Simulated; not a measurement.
Coupled-cluster diagnostics for Be₄O₃.

Geometry of the singlet (PBE0-D4/def2-SVP):

```xyz
7

Be   -2.456   -0.753   -1.760
Be    1.872    1.135    0.365
Be   -0.156   -0.047   -0.109
Be    1.221   -0.188    1.844
O     0.880    1.002   -0.638
O    -1.393   -0.425   -0.993
O     0.031   -0.723    1.291
```

Correlated methods freeze 3 core orbitals. Another isomer (singlet) lies 4.85 eV lower at PBE0-D4/def2-TZVP; other spin states weren't run for this one.

(1) Estimate the CCSD(T) correlation energy, the shares of MP2 and (T), T1 and the reference's ⟨S²⟩ for: charge 0, singlet, own geometry in def2-TZVPP; and the rough time on 4 threads of Arm Neoverse V2 on a shared host.

Answers

(1) 
| state | basis | correlation (eV) | MP2 share (%) | (T) share (%) | T1 | ⟨S²⟩ (pure) | wall time | remarks |
| --- | --- | --- | --- | --- | --- | --- | --- | --- |
| charge 0, singlet, own geometry | def2-TZVPP | -28.160 | 95.2 | 3.7 | 0.025 | 0.00 (0.00) | 56 s | large T1 |
Customary marks for T1 are 0.02 (closed shells), 0.045 (open shells) and about 0.05 (3d metals). T1 exceeds 0.02 in 1 of 1 rows and 0.045 in 0; the higher it lies, the less the single-reference result can be trusted.
